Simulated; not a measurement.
Mc, 115 electrons, occupied as [Rn] 5f14 6d10 7s1.5 7p3 7d0.5 (fractional occupations, a model configuration).

Method: scalar-relativistic Kohn-Sham, exchange-only LDA, spin-polarised, spherical densities, finite nucleus; open shells are filled with parallel spins first (spin-orbit coupling, left out, can overturn this in heavy ions); Fermi nuclear charge, rms radius 6.1 fm (estimated from 0.836 A^(1/3) + 0.57 fm); computed with a radial shooting solver on a logarithmic mesh with Libxc functionals.

Energy parts (hartree):
total: -50389.6043
kinetic: 68357.4123
electron-nucleus: -135797.6297
Hartree: 17732.7818
exchange: -682.1686

Orbitals (lengths in bohr, moments of r in powers of bohr):
orbital	occ.	eigenvalue (hartree)	<r>	<r^2>
1s up	1	-7596.184	0.009307	0.0001277
1s down	1	-7596.182	0.009307	0.0001277
2s up	1	-1567.847	0.03913	0.001849
2s down	1	-1567.847	0.03913	0.001849
2p up	3	-1154.449	0.04013	0.001989
2p down	3	-1154.449	0.04013	0.001989
3s up	1	-423.2061	0.1026	0.01211
3s down	1	-423.2054	0.1026	0.01211
3p up	3	-313.3734	0.1132	0.01491
3p down	3	-313.3726	0.1132	0.01491
3d up	5	-250.3707	0.1048	0.01282
3d down	5	-250.3701	0.1048	0.01282
4s up	1	-122.7232	0.2187	0.05404
4s down	1	-122.7223	0.2187	0.05404
4p up	3	-87.23097	0.2480	0.06984
4p down	3	-87.22992	0.2480	0.06984
4d up	5	-63.31003	0.2564	0.07546
4d down	5	-63.30896	0.2564	0.07546
4f up	7	-41.59520	0.2425	0.06769
4f down	7	-41.59418	0.2425	0.06769
5s up	1	-32.91673	0.4290	0.2059
5s down	1	-32.91508	0.4290	0.2059
5p up	3	-20.98083	0.5004	0.2810
5p down	3	-20.97896	0.5004	0.2809
5d up	5	-12.16843	0.5625	0.3580
5d down	5	-12.16605	0.5625	0.3580
6s up	1	-6.56511	0.8614	0.8257
6s down	1	-6.56072	0.8613	0.8253
5f up	7	-4.17701	0.6562	0.4981
5f down	7	-4.17394	0.6561	0.4978
6p up	3	-3.23270	1.077	1.297
6p down	3	-3.22572	1.075	1.291
6d up	5	-0.87979	1.477	2.494
6d down	5	-0.85267	1.450	2.396
7s up	1	-0.77267	2.054	4.731
7s down	0.5	-0.70328	2.004	4.498
7p up	3	-0.24037	3.103	10.95
7p down	0	-0.13250	3.122	11.29
7d up	0.5	-0.01109	11.92	173.9

The highest occupied level is 7d up at -0.302 eV. The configuration is held as typed, so some empty levels lie below it. Summed over all electrons, <r^2> = 175.8 bohr^2, which gives a Langevin (diamagnetic) susceptibility term of -139 x 10^-6 cm^3/mol. The spin density at the nucleus is 1511 e/bohr^3 (1s 1, 2s 4, 3s 1, 4s -0, 5s 0, 6s -3, 7s 1508). Spin moment in Bohr magnetons: 4.

Cost: the calculation behind this needed 0.39 s of wall time on one thread (processor not recorded).
